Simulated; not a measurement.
# Two structures, one formula

Two relaxed structures of C2H5BS, closed shell (PBE0-D4/def2-TZVP; forces vanish, vibrations not checked).

A:

B1  (0.384, -0.115, -0.686)
C2  (-0.812, 0.843, -0.986)
S3  (-1.236, -0.276, 0.427)
C4  (0.536, 0.040, 0.860)
H5  (0.788, -1.003, -1.367)
H6  (-1.438, 0.679, -1.859)
H7  (0.977, -0.760, 1.449)
H8  (0.626, 1.017, 1.331)
H9  (-0.816, 1.876, -0.644)
(Å)

B:

B1  (-0.066, -0.617, 1.728)
C2  (-0.671, 0.327, -0.871)
S3  (-1.265, 0.262, 0.790)
C4  (0.589, 0.479, -1.246)
H5  (0.845, 0.514, -2.299)
H6  (-1.471, 0.271, -1.602)
H7  (-0.310, -0.714, 2.890)
H8  (1.398, 0.566, -0.530)
H9  (0.903, -1.089, 1.221)
(Å)

Program: an electronic-structure code. Basis: def2-TZVPP. Cores are frozen in the correlated methods. B3LYP uses VWN-RPA correlation.

Q: Which structure is lower at CCSD(T), and by how much? (An estimate is asked for; the value comes from the calculation.)

A: Computed: A, by 4.2 kJ/mol (electronic energy, against the other); a gap this small isn't resolved in one triple-zeta basis. By their contacts, A is C₂H₅BS ([CH2]1[BH]2[CH2][S]12) and B is C₂H₅BS ([BH2][S][CH][CH2]).

Q: Do the other methods give the same order? (Judge from chemistry; the calculation decides.)

A: Computed: Not all: B3LYP-D4, HF give the other order.

```
   method  E(B) − E(A) (kJ/mol)
   PBE-D4                  17.0
r2SCAN-D4                  13.2
  PBE0-D4                  22.2
 B3LYP-D4                 -11.1
  wB97M-V                  10.7
       HF                 -32.6
      MP2                  20.7
     CCSD                   0.6
  CCSD(T)                   4.2
```

T1 diagnostic: at most 0.015.

Labels in which every atom is bracketed show which atoms are joined, not bond orders.

For scale, one of the runs: CCSD(T)/def2-TZVPP, 205 basis functions, launched by `dft run in.yaml --threads 2 --pin off --events-out ev --progress --plain --max-ram 4352MiB`. Hardware: 2 CPU threads of an Arm Neoverse V2, shared host. Wall time 73 s; peak host memory 2.6 GiB.
